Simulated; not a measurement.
C21H15CoO6⁻, that is Co(trop)3 with one electron more. Charge -1, multiplicity 2. Geometry r2SCAN-D4/def2-SVP, that of the neutral singlet; atoms count from 1.

```xyz
43

Co   -0.0025    0.0049   -0.0026
O     0.3847    1.2426   -1.3613
C     1.6448    1.3404   -1.5956
C     2.0868    2.2345   -2.5964
C     3.3753    2.5257   -3.0370
C     4.6060    2.0125   -2.6132
C     4.8212    1.0574   -1.6136
C     3.9055    0.3891   -0.8049
C     2.4961    0.4768   -0.7568
O     1.8558   -0.2530    0.0857
H     1.2590    2.7641   -3.0792
H     3.4265    3.2707   -3.8391
H     5.4962    2.4000   -3.1178
H     5.8691    0.7907   -1.4345
H     4.3050   -0.3269   -0.0791
O    -1.8547    0.2583   -0.1851
C    -2.3803   -0.5422   -1.0425
C    -3.7705   -0.4690   -1.2839
C    -4.5737   -1.2090   -2.1480
C    -4.2316   -2.2422   -3.0273
C    -2.9573   -2.7787   -3.2417
C    -1.7372   -2.4413   -2.6615
C    -1.4283   -1.4644   -1.6886
O    -0.2096   -1.3369   -1.3002
H    -4.2600    0.3015   -0.6792
H    -5.6351   -0.9366   -2.1312
H    -5.0488   -2.6774   -3.6104
H    -2.9048   -3.5883   -3.9785
H    -0.8544   -3.0021   -2.9859
O     0.1291    1.3119    1.3400
C    -0.0385    0.8273    2.5187
C     0.0393    1.6941    3.6318
C    -0.1053    1.4279    4.9910
C    -0.3695    0.2199    5.6457
C    -0.5541   -1.0352    5.0556
C    -0.5255   -1.4038    3.7130
C    -0.3013   -0.6231    2.5569
O    -0.3190   -1.1961    1.4064
H     0.2464    2.7295    3.3419
H     0.0063    2.3022    5.6424
H    -0.4391    0.2612    6.7369
H    -0.7524   -1.8585    5.7514
H    -0.6992   -2.4590    3.4778
```

Single mean-field runs in def2-TZVP are fitted with def2-universal-jkfit. The highest occupied level of the charge -1 doublet lies above zero (up to 0.36 eV). By energy differences its removal costs 0.75 eV (vertical, to the charge 0 singlet, at PBE0-D4/def2-TZVP); self-interaction error and the lack of diffuse functions both raise the level.

(1) Estimate the Mulliken populations of the heavy atoms from the PBE0/def2-TZVP orbitals of the program.

(2) Where does the spin sit?

(3) And the Mayer bond orders between bonded heavy atoms (over 0.3)?

Results:

(1) 
```json
{"atom": "Co1", "charge (e)": "0.32", "spin (α − β)": "0.01", "d electrons": "7.31"}
{"atom": "O2", "charge (e)": "-0.31", "spin (α − β)": "0.02", "d electrons": "–"}
{"atom": "C3", "charge (e)": "0.30", "spin (α − β)": "0.05", "d electrons": "–"}
{"atom": "C4", "charge (e)": "-0.28", "spin (α − β)": "0.00", "d electrons": "–"}
{"atom": "C5", "charge (e)": "-0.07", "spin (α − β)": "0.14", "d electrons": "–"}
{"atom": "C6", "charge (e)": "-0.17", "spin (α − β)": "-0.07", "d electrons": "–"}
{"atom": "C7", "charge (e)": "-0.07", "spin (α − β)": "0.15", "d electrons": "–"}
{"atom": "C8", "charge (e)": "-0.28", "spin (α − β)": "-0.01", "d electrons": "–"}
{"atom": "C9", "charge (e)": "0.30", "spin (α − β)": "0.06", "d electrons": "–"}
{"atom": "O10", "charge (e)": "-0.32", "spin (α − β)": "0.02", "d electrons": "–"}
{"atom": "O16", "charge (e)": "-0.31", "spin (α − β)": "0.02", "d electrons": "–"}
{"atom": "C17", "charge (e)": "0.30", "spin (α − β)": "0.05", "d electrons": "–"}
{"atom": "C18", "charge (e)": "-0.28", "spin (α − β)": "0.00", "d electrons": "–"}
{"atom": "C19", "charge (e)": "-0.07", "spin (α − β)": "0.14", "d electrons": "–"}
{"atom": "C20", "charge (e)": "-0.17", "spin (α − β)": "-0.07", "d electrons": "–"}
{"atom": "C21", "charge (e)": "-0.07", "spin (α − β)": "0.15", "d electrons": "–"}
{"atom": "C22", "charge (e)": "-0.28", "spin (α − β)": "-0.01", "d electrons": "–"}
{"atom": "C23", "charge (e)": "0.30", "spin (α − β)": "0.06", "d electrons": "–"}
{"atom": "O24", "charge (e)": "-0.32", "spin (α − β)": "0.02", "d electrons": "–"}
{"atom": "O30", "charge (e)": "-0.31", "spin (α − β)": "0.02", "d electrons": "–"}
{"atom": "C31", "charge (e)": "0.30", "spin (α − β)": "0.05", "d electrons": "–"}
{"atom": "C32", "charge (e)": "-0.28", "spin (α − β)": "0.00", "d electrons": "–"}
{"atom": "C33", "charge (e)": "-0.07", "spin (α − β)": "0.14", "d electrons": "–"}
{"atom": "C34", "charge (e)": "-0.17", "spin (α − β)": "-0.07", "d electrons": "–"}
{"atom": "C35", "charge (e)": "-0.07", "spin (α − β)": "0.15", "d electrons": "–"}
{"atom": "C36", "charge (e)": "-0.28", "spin (α − β)": "-0.01", "d electrons": "–"}
{"atom": "C37", "charge (e)": "0.30", "spin (α − β)": "0.06", "d electrons": "–"}
{"atom": "O38", "charge (e)": "-0.32", "spin (α − β)": "0.02", "d electrons": "–"}
```
Mulliken values and Mayer orders depend strongly on the basis.

(2) Summed by element: Co 0.01, O 0.12, C 0.92, H -0.06, of 1 unpaired in all. Largest on single atoms: C35 0.15, C21 0.15, C7 0.15.

(3) Co1–O2 0.63 (1.88 Å); Co1–O10 0.63 (1.88 Å); Co1–O16 0.63 (1.88 Å); Co1–O24 0.63 (1.88 Å); Co1–O30 0.63 (1.88 Å); Co1–O38 0.63 (1.88 Å); O2–C3 1.33 (1.29 Å); C3–C4 1.44 (1.41 Å); C3–C9 0.99 (1.47 Å); C4–C5 1.37 (1.39 Å); C5–C6 1.42 (1.40 Å); C6–C7 1.41 (1.40 Å); C7–C8 1.37 (1.39 Å); C8–C9 1.44 (1.41 Å); C9–O10 1.33 (1.29 Å); O16–C17 1.33 (1.29 Å); C17–C18 1.44 (1.41 Å); C17–C23 0.99 (1.47 Å); C18–C19 1.37 (1.39 Å); C19–C20 1.42 (1.40 Å); C20–C21 1.41 (1.40 Å); C21–C22 1.37 (1.39 Å); C22–C23 1.44 (1.41 Å); C23–O24 1.33 (1.29 Å); O30–C31 1.33 (1.29 Å); C31–C32 1.44 (1.41 Å); C31–C37 0.99 (1.47 Å); C32–C33 1.37 (1.39 Å); C33–C34 1.42 (1.40 Å); C34–C35 1.41 (1.40 Å); C35–C36 1.37 (1.39 Å); C36–C37 1.44 (1.41 Å); C37–O38 1.33 (1.29 Å).
